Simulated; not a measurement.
The numbers below are computed, except where a source is named.
Dispersion coefficients C6 (hartree bohr^6) between ground-configuration atoms and ions, from the Casimir-Polder integral (3/pi) of alpha_A(iw) alpha_B(iw). Level of theory: non-relativistic Kohn-Sham, LDA (Slater exchange, Perdew-Wang correlation), spin-polarised, spherical densities, point nucleus; open shells are filled with parallel spins first (spin-orbit coupling, left out, can overturn this in heavy ions) (a radial shooting solver on a logarithmic mesh with Libxc functionals). Response by self-consistent Sternheimer equations with the Hartree and adiabatic LDA kernel. For heavy and open-shell atoms this level of theory can miss by tens of per cent.

C6,Tb+,Ge+,F,Yb2+,Pa2+
Tb+,770.9,,,,
Ge+,260.9,107.7,,,
F,72.49,33.01,11.36,,
Yb2+,118.8,55.35,19.88,35.59,
Pa2+,288.4,126.2,41.92,72.59,156.4

Static polarisabilities (bohr^3): Tb+ ([Xe] 4f9 6s1) 88.02, Ge+ ([Ar] 3d10 4s2 4p1) 18.71, F ([He] 2s2 2p5) 4.207, Yb2+ ([Xe] 4f14) 6.490, Pa2+ ([Rn] 5f2 6d1) 18.61. The combination rule 2 Ca Cb / ((alpha_b/alpha_a) Ca + (alpha_a/alpha_b) Cb) gives 127.5 for Pa2+-Ge+, against 126.2 from the integral.

Time and hardware: 5 timed runs behind this took 0.63 to 9 s of wall time each (median 3 s), on one thread (processor not recorded).
